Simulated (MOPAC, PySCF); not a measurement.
C9H14, SMILES `C([C@]12CC[C@@H](CC2)C1)=C` (C–C–C–C torsion 119°), neutral singlet in the gas phase. 

Cartesian coordinates (Å):
```xyz
23

C      2.8549    -0.5128    -0.7159
C      1.9954    -0.3940     0.2975
C      0.5356    -0.1105     0.1860
C      0.1081     1.2085     0.8739
C     -1.2844     1.5019     0.2637
C     -1.5060     0.3178    -0.6880
C     -1.7506    -0.9415     0.1555
C     -0.3579    -1.2336     0.7658
C     -0.0855     0.0697    -1.2073
H      2.5353    -0.4058    -1.7567
H      3.9136    -0.7223    -0.5424
H      2.3697    -0.5108     1.3235
H      0.8286     2.0058     0.6353
H      0.0907     1.1039     1.9699
H     -1.2790     2.4522    -0.2920
H     -2.0802     1.5756     1.0209
H     -2.2767     0.4986    -1.4510
H     -2.5300    -0.7819     0.9164
H     -2.0857    -1.7761    -0.4792
H     -0.3534    -1.2237     1.8668
H      0.0230    -2.2163     0.4484
H      0.3351     0.9272    -1.7566
H     -0.0006    -0.8321    -1.8345
```
Charge 0, spin multiplicity 1.

All levels are single points at this geometry (PBE0-D3(BJ)/def2-SVP); Pople sets use spherical d functions. Orbital energies aren't observables, and empty levels follow the basis.

```json
[
 {"level": "PBE-D3(BJ)/def2-TZVP in PySCF", "HOMO (eV)": "-6.08", "LUMO (eV)": "-0.63", "gap (eV)": "5.45", "dipole (D)": "0.51", "vertical IE, Delta-SCF (eV)": "–"},
 {"level": "TPSSh-D3(BJ)/def2-TZVP in PySCF", "HOMO (eV)": "-6.51", "LUMO (eV)": "0.00", "gap (eV)": "6.51", "dipole (D)": "0.49", "vertical IE, Delta-SCF (eV)": "8.81"},
 {"level": "AM1 in MOPAC", "HOMO (eV)": "-9.97", "LUMO (eV)": "1.35", "gap (eV)": "11.32", "dipole (D)": "0.18", "vertical IE, Delta-SCF (eV)": "–"},
 {"level": "PM3 in MOPAC", "HOMO (eV)": "-10.15", "LUMO (eV)": "1.12", "gap (eV)": "11.27", "dipole (D)": "0.16", "vertical IE, Delta-SCF (eV)": "–"},
 {"level": "PM6 in MOPAC", "HOMO (eV)": "-9.96", "LUMO (eV)": "1.20", "gap (eV)": "11.16", "dipole (D)": "0.32", "vertical IE, Delta-SCF (eV)": "–"},
 {"level": "PM7 in MOPAC", "HOMO (eV)": "-10.01", "LUMO (eV)": "1.09", "gap (eV)": "11.10", "dipole (D)": "0.33", "vertical IE, Delta-SCF (eV)": "–"}
]
```
